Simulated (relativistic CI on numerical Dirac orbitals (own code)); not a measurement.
# Slater and spin-orbit integrals, Ds⁷¹⁺

These numbers are calculated, not measured: Dirac-Coulomb-Breit CI, orbitals from a KLI potential per configuration, model QED (radiative potential, 1s self-energy scaled to tabulated hydrogen-like ionisation energies), unscaled Slater integrals (own radial code, finite nucleus).

Slater integrals F^k, G^k are unscaled and averaged over j, outside the closed core [Ar] 3d10; ζ comes from projecting the Hamiltonian with its Breit term on Σ l·s of the shell.

- 4s²4p⁶4d³: F^2(4d,4d) = 414290, F^4(4d,4d) = 282190, ζ(4d) = 472810 cm⁻¹; <r>(4d) = 0.2386, <r^2>(4d) = 0.06535 (bohr units).
- 4s²4p⁶4d²4f: F^2(4d,4d) = 414090, F^4(4d,4d) = 282060, ζ(4d) = 472430, F^2(4d,4f) = 420440, F^4(4d,4f) = 271520, G^1(4d,4f) = 394140, G^3(4d,4f) = 282290, G^5(4d,4f) = 210690, ζ(4f) = 106830 cm⁻¹; <r>(4d) = 0.2388, <r^2>(4d) = 0.06543, <r>(4f) = 0.2172, <r^2>(4f) = 0.05306 (bohr units).
- 4s²4p⁵4d⁴: ζ(4p) = 4.3976e+06, F^2(4d,4d) = 414260, F^4(4d,4d) = 282170, F^2(4p,4d) = 412900, G^1(4p,4d) = 502740, G^3(4p,4d) = 322360, ζ(4d) = 472060 cm⁻¹; <r>(4p) = 0.2364, <r^2>(4p) = 0.06387, <r>(4d) = 0.2386, <r^2>(4d) = 0.06536 (bohr units).

Give the Racah parameters of the d shell in 4s²4p⁶4d³.

B = F²/49 − 5F⁴/441 = 5255 cm⁻¹ and C = 35F⁴/441 = 22396 cm⁻¹.

Averages of the first 10 configurations, taken without configuration mixing, which lowers the lowest level and can move excited configurations by several eV; other configurations of the list can lie among them:

```json
{"Configuration": "4s²4p⁶4d³", "Parity": "even", "States": "120", "Average energy above the lowest level (eV)": "267.6"}
{"Configuration": "4s²4p⁶4d²4f", "Parity": "odd", "States": "630", "Average energy above the lowest level (eV)": "710.8"}
{"Configuration": "4s²4p⁵4d⁴", "Parity": "odd", "States": "1260", "Average energy above the lowest level (eV)": "945.1"}
{"Configuration": "4s4p⁶4d⁴", "Parity": "even", "States": "420", "Average energy above the lowest level (eV)": "1724.3"}
{"Configuration": "4s4p⁶4d³4f", "Parity": "odd", "States": "3360", "Average energy above the lowest level (eV)": "2163.3"}
{"Configuration": "4s²4p⁶4d4f5s", "Parity": "odd", "States": "280", "Average energy above the lowest level (eV)": "2119.2"}
{"Configuration": "4s²4p⁶4d²5s", "Parity": "even", "States": "90", "Average energy above the lowest level (eV)": "1677.2"}
{"Configuration": "4s²4p⁶4d²5p", "Parity": "odd", "States": "270", "Average energy above the lowest level (eV)": "2027.5"}
{"Configuration": "4s²4p⁶4d²5d", "Parity": "even", "States": "450", "Average energy above the lowest level (eV)": "2345.6"}
{"Configuration": "4s²4p⁵4d³5s", "Parity": "odd", "States": "1440", "Average energy above the lowest level (eV)": "2352.0"}
```

Cost: the run behind this took 1.6 s of wall time on one thread of Intel Xeon Platinum 8488C (Sapphire Rapids). The host was shared with other jobs, which can slow a run.
